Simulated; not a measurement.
Program: an electronic-structure code.

`C[CH](C)[Ga]([F])[F]` at its PBE0-D4/def2-TZVP geometry, where that method's forces vanish. The species carries charge 0 and has multiplicity 1.

| atom | x (Å) | y (Å) | z (Å) |
| --- | --- | --- | --- |
| C1 | -0.039 | 1.279 | -0.752 |
| C2 | -0.066 | 0.225 | 0.350 |
| C3 | -1.296 | -0.673 | 0.273 |
| Ga4 | 1.592 | -0.824 | 0.380 |
| F5 | 1.717 | -2.481 | 0.934 |
| F6 | 3.158 | -0.229 | -0.130 |
| H7 | -0.931 | 1.910 | -0.689 |
| H8 | -0.036 | 0.823 | -1.746 |
| H9 | 0.836 | 1.928 | -0.684 |
| H10 | -0.066 | 0.736 | 1.321 |
| H11 | -1.343 | -1.211 | -0.677 |
| H12 | -2.206 | -0.069 | 0.349 |
| H13 | -1.319 | -1.415 | 1.073 |

Task: For each bond, give half the difference of the two atoms' forces along it (eV/Å; positive pushes the atoms apart) under PBE-D4, r2SCAN-D4, B3LYP-D4, ωB97M-V in def2-TZVPP. (An estimate is asked.)

Result: The calculation gave: 
```csv
bond,length (Å),PBE-D4,r2SCAN-D4,B3LYP-D4,ωB97M-V
C1–C2,1.525,-0.02,0.10,0.15,0.19
C1–H7,1.095,0.13,-0.02,-0.06,-0.10
C1–H8,1.093,0.10,-0.04,-0.07,-0.07
C1–H9,1.092,0.09,-0.04,-0.08,-0.07
C2–C3,1.524,-0.02,0.10,0.15,0.19
C2–Ga4,1.962,-0.17,-0.04,-0.01,-0.17
C2–H10,1.097,0.10,-0.04,-0.15,-0.13
C3–H11,1.093,0.10,-0.04,-0.07,-0.07
C3–H12,1.095,0.13,-0.02,-0.06,-0.10
C3–H13,1.092,0.09,-0.04,-0.08,-0.07
Ga4–F5,1.751,0.42,0.01,0.18,0.08
Ga4–F6,1.751,0.42,0.01,0.18,0.08
```

B3LYP here is the variant with VWN-RPA as its local correlation; programs differ in this.

Wall-clock times of runs on this molecule (13 atoms): PBE-D4/def2-TZVPP single point, 3.9 s; PBE0-D4/def2-TZVPP single point, 5.5 s; B3LYP-D4/def2-TZVPP single point, 8.5 s; B97M-V/def2-TZVPP single point, 16 s; PBE0-D4/def2-TZVP relaxation, 55 s; PBE0-D4/def2-TZVP vibrational analysis, 5.6 min. They ran on 4 threads of Arm Neoverse V1. The hosts were shared, and the program was a development build.
